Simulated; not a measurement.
Charge is removed step by step from the 6d down level of neutral meitnerium, starting from [Rn] 5f14 6d(up 5, down 2) 7s2. All-electron calculation, scalar-relativistic Kohn-Sham, LDA (Slater exchange, Perdew-Wang correlation), spin-polarised, spherical densities, finite nucleus; Fermi nuclear charge, rms radius 6.02 fm (estimated from 0.836 A^(1/3) + 0.57 fm). Program: a radial shooting solver on a logarithmic mesh with Libxc functionals.

removed (e),E - E(0) (eV),eigenvalue (eV),E minus straight line (eV)
0,0.000,-5.340,0.000
0.25,1.598,-7.459,-0.832
0.5,3.737,-9.667,-1.123
0.75,6.439,-11.957,-0.852
1,9.721,-14.321,0.000

Removing the whole electron costs 9.721 eV by Delta-SCF, against 5.340 eV from minus the eigenvalue at the starting occupation. Slater's transition state (half an electron removed) gives 9.667 eV. Integrating minus the eigenvalue over the occupation (Janak's theorem) gives 9.721 eV. In this scalar-relativistic scheme the density is built from large components alone, so the theorem holds only approximately. The mean slope of the eigenvalue, de/dn, is 8.98 eV per electron.

Timing: 5 timed runs behind this took 0.4 to 0.46 s of wall time each (median 0.42 s), on one thread (processor not recorded).
